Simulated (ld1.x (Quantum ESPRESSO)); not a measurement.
# Plane-wave convergence, TM potential for curium

Cm (Z = 96), norm-conserving Troullier–Martins (Kleinman–Bylander form), made with ld1.x (Quantum ESPRESSO) 7.5 (PBEsol, scalar-relativistic). Core [Xe] 4f14 5d10 6s2, reference 5f7 6p6 6d1 7s1.5 7p0.5. Waves: 6p (bound): rc 2.45 bohr; 6d (bound): rc 3.75 bohr; 5f (bound): rc 1.65 bohr; 7s (bound): rc 3.25 bohr. Local part: the s channel. Core correction: Bessel-smoothed model core, default radius (core density twice the valence density).

Occupied shells without a wave of their own: 7p. They enter only through the test configuration that unscreens the potential, and ld1.x also counts them in the model core charge.

The pseudo-atom Hamiltonian at the reference potential is diagonalised in spherical Bessel functions j_l(qr) that vanish at 20 bohr, with q² up to the cutoff. All-electron valence levels (Ry): 6p -1.9692, 7p -0.1081, 6d -0.1949, 5f -0.5600, 7s -0.3724.

Problem. How do the lowest levels (Ry) of each channel move with the cutoff, and are there ghosts?

Solution.

```
cutoff (Ry)     p #1     p #2    p #3     d #1    d #2     f #1    f #2     s #1  Σ f·Δε (mRy)
          8  -1.9372  -0.0909  0.0381  -0.1824  0.0359   0.0814  0.1939  -0.3709        4696.4
         21  -1.9680  -0.0913  0.0379  -0.1949  0.0352   0.0814  0.1938  -0.3724        4497.2
         40  -1.9691  -0.0913  0.0379  -0.1949  0.0352   0.0813  0.1931  -0.3724        4489.8
         70  -1.9692  -0.0913  0.0379  -0.1949  0.0352  -0.4190  0.0816  -0.3724         987.0
        110  -1.9692  -0.0913  0.0379  -0.1949  0.0352  -0.5593  0.0815  -0.3724           4.9
        200  -1.9692  -0.0913  0.0379  -0.1949  0.0352  -0.5600  0.0815  -0.3724           0.1
        400  -1.9692  -0.0913  0.0379  -0.1949  0.0352  -0.5600  0.0815  -0.3724           0.0
```

Result: no extra level below or beside the all-electron valence levels (p, d, f, s tested); 10 mRy is reached at 110 Ry and 1 mRy at 160 Ry.

ld1.x takes every shell without a wave as core, so the model core holds the 7p electrons as well and exchange and correlation see them twice. This cancels in the reference configuration, but the file is broken for other ones, and its errors say nothing about a proper core correction. Its largest configuration-test error is -519 meV.

The calculation behind this needed 2.8 s of wall time on one thread (processor not recorded).
